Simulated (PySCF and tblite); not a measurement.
Results of a calculation; reference values are marked as such.
Stationary points of C$_{5}$H$_{11}$NO at GFN2-xTB, in Å:

Structure A

```
 1 C     2.051    0.815   -0.217
 2 N     0.774    0.376    0.296
 3 C    -0.345    0.896   -0.471
 4 C    -1.641    0.465    0.210
 5 C    -1.633   -1.056    0.345
 6 O    -0.472   -1.488    1.021
 7 C     0.689   -1.067    0.375
 8 H     2.073    1.903   -0.216
 9 H     2.244    0.458   -1.241
10 H     2.841    0.447    0.435
11 H    -0.327    0.521   -1.513
12 H    -0.269    1.986   -0.498
13 H    -1.680    0.908    1.206
14 H    -2.506    0.793   -0.366
15 H    -2.476   -1.413    0.938
16 H    -1.673   -1.519   -0.655
17 H     1.524   -1.441    0.974
18 H     0.740   -1.525   -0.645
```

Structure B

```
 1 C     1.729    0.930    0.226
 2 N     0.954    0.044   -0.624
 3 C    -0.329    0.595   -1.036
 4 C    -1.366    0.577    0.096
 5 C    -1.414   -0.837    0.678
 6 O    -0.128   -1.277    1.058
 7 C     0.759   -1.258   -0.042
 8 H     1.294    1.072    1.223
 9 H     1.818    1.898   -0.266
10 H     2.725    0.506    0.343
11 H    -0.690   -0.021   -1.867
12 H    -0.172    1.610   -1.405
13 H    -1.072    1.280    0.877
14 H    -2.348    0.862   -0.280
15 H    -2.027   -0.879    1.581
16 H    -1.832   -1.529   -0.072
17 H     1.710   -1.641    0.331
18 H     0.379   -1.925   -0.834
```

Structure C

```
 1 C     2.007    0.959   -0.014
 2 N     0.817    0.186   -0.202
 3 C    -0.382    0.760   -0.746
 4 C    -1.546    0.481    0.215
 5 C    -1.565   -1.017    0.527
 6 O    -0.322   -1.455    1.030
 7 C     0.713   -1.196    0.103
 8 H     1.769    1.930    0.429
 9 H     2.540    1.135   -0.961
10 H     2.678    0.432    0.662
11 H    -0.611    0.313   -1.730
12 H    -0.241    1.833   -0.883
13 H    -1.384    1.033    1.142
14 H    -2.497    0.786   -0.222
15 H    -2.304   -1.255    1.295
16 H    -1.809   -1.579   -0.391
17 H     1.633   -1.558    0.564
18 H     0.505   -1.787   -0.818
```

Level: BP86/pcSseg-1 + D3(BJ) on GFN2-xTB stationary points, with GFN2-xTB thermal terms.

Q: Which structure is a saddle point, and along which motion?

A: C: one imaginary mode (218i cm⁻¹ at GFN2-xTB, mostly on N2, C1, H8), along the pyramidal inversion at N2.

Q: Give their symmetry and energies above the lowest.

A: A C1, 1.0 kcal/mol; B C1, 0.0 kcal/mol; C C1, 6.0 kcal/mol.

The calculation behind this (18 atoms in its input) took 83 s of wall time on one thread of Intel Xeon 6975P-C, with a peak memory of 0.63 GiB. The host was shared, so the time is rough.
